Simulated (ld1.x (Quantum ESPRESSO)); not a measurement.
Pseudopotential generation for Rh (Z = 45): PAW, LDA (PZ), scalar-relativistic.

ld1.x (Quantum ESPRESSO) 7.5 input, shortened:

```
&input
   title='Rh', zed=45., rel=1, dft='PZ', iswitch=3,
   config='[Kr] 4d8 4f-2 5s0.5 5p0.5'
 /
 &inputp
   pseudotype=3, lpaw=.true., tm=.true., lloc=-1, rcloc=1.25,
   nlcc=.false.,
   which_augfun='PSQ', rmatch_augfun_nc=.true.
 /
8
4S  1  0   2.00   0.00  1.45  1.65  0.0
5S  2  0   0.50   0.00  1.45  1.65  0.0
4P  2  1   6.00   0.00  1.90  2.10  0.0
5P  3  1   0.50   0.00  1.90  2.10  0.0
4D  3  2   8.00   0.00  1.75  1.95  0.0
4D  3  2   0.00   1.25  1.75  1.95  0.0
4F  4  3  -2.00   0.35  1.60  1.95  0.0
4F  4  3  -2.00   2.80  1.60  1.95  0.0
 &test
   configts(1)='4s2 4p6 4d8 5s0.5 5p0.5'
 /
```

All-electron outer shells of the reference configuration (LDA (PZ), scalar-relativistic, ld1.x):

```tsv
shell	level (eV)	outermost node (bohr)	outermost maximum (bohr)
3p	-483.43	0.15	0.34
3d	-301.88	–	0.29
4s	-83.45	0.47	0.88
4p	-51.44	0.47	0.94
4d	-7.02	0.46	1.15
5s	-5.22	1.19	2.60
5p	-1.49	1.35	3.69
```

(1) Is a potential produced?

## Answers

(1) No. ld1.x (Quantum ESPRESSO) 7.5 stopped with "new_paw_hamiltonian: negative rho": the spherical valence density built from the smooth waves and the augmentation charge turned negative at some radius.

Timing: the run behind this lasted 0.18 s of wall time on one thread (processor not recorded).
